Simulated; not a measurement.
The cation of C3H9GaO3 (`C[O][Ga]([O]C)[O]C`) at the neutral geometry.

```yaml
crystal:
  periodic: [false, false, false]
  atoms:
    - {symbol: C, position_ang: [1.702163, 0.359548, 2.182268]}
    - {symbol: O, position_ang: [1.528533, -0.145349, 0.876690]}
    - {symbol: Ga, position_ang: [-0.001268, -0.000867, 0.002652]}
    - {symbol: O, position_ang: [-0.150841, -0.657535, -1.631840]}
    - {symbol: C, position_ang: [0.917589, -1.307036, -2.284687]}
    - {symbol: O, position_ang: [-1.381290, 0.801126, 0.762591]}
    - {symbol: C, position_ang: [-2.624105, 0.943028, 0.110769]}
    - {symbol: H, position_ang: [1.976104, -0.457442, 2.858053]}
    - {symbol: H, position_ang: [0.804554, 0.845115, 2.581151]}
    - {symbol: H, position_ang: [2.515987, 1.092221, 2.186365]}
    - {symbol: H, position_ang: [0.624326, -2.331271, -2.537898]}
    - {symbol: H, position_ang: [1.152735, -0.780209, -3.215434]}
    - {symbol: H, position_ang: [1.829945, -1.353610, -1.679699]}
    - {symbol: H, position_ang: [-2.877087, 2.005531, 0.031787]}
    - {symbol: H, position_ang: [-3.405134, 0.449846, 0.698964]}
    - {symbol: H, position_ang: [-2.635109, 0.514304, -0.897531]}
basis:
  gaussian: {orbitals: def2-TZVPP}
total_charge: 1
magnetization: {spin_polarized: true, initial_magnetization: 1}
hamiltonian: {xc: {name: B2PLYP}}
```

```sh
$ dft run in.yaml --threads 2 --pin off --events-out ev --progress --plain --max-ram 32768MiB --backend cuda --devices 0, --max-vram 18GiB
```

It prints (some lines left out):

```
Functional definition: B2PLYP
2185 factors; integrals over basis functions are off by at most 1.0e-3 eV
mean field evaluation 1: about -61727.6111 eV, gradient 6.3e1 eV
mean field evaluation 2: about -61727.8228 eV, gradient 6.3e1 eV
mean field evaluation 4: about -61741.2178 eV, gradient 1.7e1 eV
mean field evaluation 8: about -61742.3280 eV, gradient 8.4e-1 eV
mean field evaluation 16: about -61742.4109 eV, gradient 5.6e-1 eV
mean field evaluation 32: about -61742.3530 eV, gradient 1.8e0 eV
mean field evaluation 64: about -61740.5873 eV, gradient 1.5e1 eV
mean field -61742.42987184 eV, -2268.9924472679 hartree, gradient 2.8e-6 eV, S^2 0.763141; 7 other end points of the search recorded, 0 dependent functions left out
15 core orbitals not correlated: weight in the atoms' cores, before any rotation towards them, 1.000 or more for the frozen orbitals, at most 0.000 for the correlated occupied ones
reference -61742.43007868 eV, -2268.9924548694 hartree; 26, 25 occupied and 319, 320 virtual orbitals, 2185 factors
second order -47.25283252 eV of doubles, -0.00000000 eV of singles
Total energy: -61755.18834346 eV, -2269.4613124522 hartree
```

It took 35 s on 2 threads of an AMD EPYC 7R13 on a shared host and a share of an NVIDIA H100 80 GB, with 1.6 GiB of host memory at the peak.
